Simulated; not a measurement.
Spin polarisation of the 5f6 shell in neutral plutonium. Start: [Rn] 5f(up 3, down 3) 7s2; electrons of 5f are moved from spin down to spin up, other shells keep equal spins. Method: scalar-relativistic Kohn-Sham, r2SCAN, spin-polarised, spherical densities, finite nucleus; meta-GGA in the generalised Kohn-Sham scheme; Fermi nuclear charge, rms radius of each element as measured or else 0.836 A^(1/3) + 0.57 fm; computed with a radial shooting solver on a logarithmic mesh with Libxc functionals.

| moment (Bohr magnetons) | E - E(0) (eV) | e(5f up) (eV) | e(5f down) (eV) | 7s down minus up (eV) | 6p down minus up (eV) |
|---|---|---|---|---|---|
| 0 | 0.000 | -1.814 | -1.814 | 0.000 | 0.000 |
| 1 | -0.172 | -2.141 | -1.454 | 0.068 | 0.442 |
| 2 | -0.688 | -2.435 | -1.060 | 0.138 | 0.886 |
| 3 | -1.548 | -2.694 | -0.630 | 0.211 | 1.333 |
| 4 | -2.754 | -2.914 | -0.160 | 0.289 | 1.786 |

At moment 4 the spin-polarisation energy is -2.754 eV and the 5f exchange splitting 2.754 eV, that is 0.688 eV per Bohr magneton; E = -I m^2/4 would give I = 0.688 eV.

Time and hardware: 6 timed runs behind this needed 0.41 to 0.6 s of wall time each (median 0.49 s), on one thread (processor not recorded).
